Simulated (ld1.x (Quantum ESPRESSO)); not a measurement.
## Logarithmic derivatives: At, TM

```
Element                 : At (Z = 85)
Generator               : ld1.x (Quantum ESPRESSO) 7.5
Type                    : norm-conserving Troullier–Martins (Kleinman–Bylander form)
Functional              : PBEsol
Relativity              : scalar-relativistic
Frozen core             : [Xe] 4f14 5d10
Valence charge          : 7
Reference configuration : 6s2 6p4 (charge +1)
Partial waves           : 6s (bound): rc 1.50 bohr; 6p (bound): rc 1.95 bohr
Local potential         : all-electron potential smoothed inside 1.20 bohr (lloc = -2)
Core correction         : a·sin(br)/r model core, default radius (core density twice the valence density)
```

The phase is arctan(r·u′/u) with u = r·R(r), unwrapped; energies in Ry, scanned from -4 to 5 Ry. A pole is an energy at which the radial function vanishes at the test radius. The pseudo phase is shifted by a multiple of π to meet the all-electron one at the reference energy, and phase errors are pseudo minus all-electron; the curves can meet again beyond the range given. Levels narrower than the energy grid can be missing from the lists of poles.

Problem. For each channel, where are the poles, and over which energies does the pseudopotential scatter like the atom?

Solution.

| channel | radius (bohr) | reference energy (Ry) | poles, all-electron | poles, pseudo | unbroken range about the reference energy with phases within 0.05 rad | phase error 1 Ry above the reference energy (rad) |
| --- | --- | --- | --- | --- | --- | --- |
| s | 2.15 | -2.05 | 0.34 | 0.31 | below 3.7 | -0.000 |
| p | 2.15 | -1.07 | 2.95 | -2.32, 3.03 | above -2.0 | +0.011 |

Note: ghost states, extra bound levels that the all-electron valence spectrum of the same l lacks: s at -104.3 eV, d at -42.6 eV, p at -31.9 eV. A true bound ghost makes a file unfit for plane-wave use.

Phases in the s channel:

```
E (Ry)  all-electron  pseudo
 -4.00         1.087   1.089
 -3.52         0.936   0.937
 -3.04         0.612   0.613
 -2.56        -0.110  -0.110
 -2.08        -0.863  -0.863
 -1.60        -1.210  -1.210
 -1.12        -1.373  -1.373
 -0.64        -1.464  -1.465
 -0.16        -1.525  -1.526
  0.32        -1.569  -1.571
  0.80        -1.605  -1.608
  1.28        -1.635  -1.641
  1.76        -1.664  -1.672
  2.24        -1.692  -1.704
  2.72        -1.722  -1.740
  3.20        -1.754  -1.784
  3.68        -1.793  -1.843
  4.16        -1.842  -1.933
  4.64        -1.909  -2.092
```

Timing: the calculation behind this needed 1.9 s on one thread (processor not recorded).
